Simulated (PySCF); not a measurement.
From one molecule to another.

First species: C₄H₉OPS.
InChI=1S/C4H9OPS/c1-4(5)3-6(2)7/h6H,3H2,1-2H3

Second species: C5H2Cl2OS.
SMILES: `O=C(Cl)c1ccc(Cl)s1`

Levels: B3LYP/def2-SVPD for dipole moment, HOMO energy, LUMO energy, HOMO–LUMO gap, static isotropic polarisability and electronic spatial extent ⟨r²⟩ about the centre of nuclear charge; TDDFT B3LYP/def2-SVPD for lowest singlet excitation; TDA B3LYP/def2-SVPD for lowest triplet excitation (Tamm–Dancoff); GFN2-xTB for rotational constant A and rotational constant C. Geometries: GFN2-xTB. All species are isolated and taken at one optimised geometry, non-relativistic unless stated. Electronic properties by PySCF.

Dipoles, sizes and rotational constants follow the conformer. The torsions of the flexible species, by atom-mapped SMILES:
- `[CH3:1][C:2](=[O:3])[CH2:4][P@H:5]([CH3:6])=[S:7]`: C1–C2–C4–P5 -101°, C2–C4–P5–C6 -69°
- `[O:1]=[C:2]([Cl:3])[c:4]1[cH:5][cH:6][c:7]([Cl:8])[s:9]1`: O1–C2–C4–C5 180°

```tsv
property	column X	column Y
dipole moment	3.68 D	2.89 D
HOMO energy	-7.44 eV	-6.50 eV
LUMO energy	-2.84 eV	-1.57 eV
HOMO–LUMO gap	4.60 eV	4.93 eV
lowest singlet excitation	4.33 eV	4.10 eV
lowest triplet excitation (Tamm–Dancoff)	2.90 eV	3.66 eV
static isotropic polarisability	113.4 au	100.6 au
electronic spatial extent ⟨r²⟩ about the centre of nuclear charge	2223 bohr²	1356 bohr²
rotational constant A	3.104 GHz	3.334 GHz
rotational constant C	0.435 GHz	0.854 GHz
```

Task: Which column belongs to which species?

Result: Column X is the second species and column Y the first. The first has 16 atoms and 72 electrons, the second 11 and 90.

Task: How does each property change from the first species to the second?

Result: dipole moment +0.79 D; HOMO energy -0.94 eV; LUMO energy -1.27 eV; HOMO–LUMO gap -0.33 eV; lowest singlet excitation +0.23 eV; lowest triplet excitation (Tamm–Dancoff) -0.76 eV; static isotropic polarisability +12.8 au; electronic spatial extent ⟨r²⟩ about the centre of nuclear charge +867 bohr²; rotational constant A -0.230 GHz; rotational constant C -0.419 GHz.

On the first: The vertical singlet–triplet gap S1 − T1 is 0.44 eV (TDDFT singlet less Tamm–Dancoff triplet; S1: HOMO→LUMO, weight 0.53; T1: HOMO−2→LUMO, weight 0.49, beside HOMO→LUMO, weight 0.42).

On the second: S1 lies 0.27 eV below the HOMO–LUMO gap; its leading configuration is HOMO→LUMO, weight 0.95. The vertical singlet–triplet gap S1 − T1 is 1.43 eV (TDDFT singlet less Tamm–Dancoff triplet; S1: HOMO→LUMO, weight 0.95; T1: HOMO→LUMO, weight 0.96).

Timing: of two timed runs behind this (TDDFT B3LYP/def2-SVPD; inputs of 11 to 16 atoms), the shorter took 73 s of wall time and the longer 94 s, on one thread of Arm Neoverse N1 (where recorded). Some hosts were shared, so the times are rough.
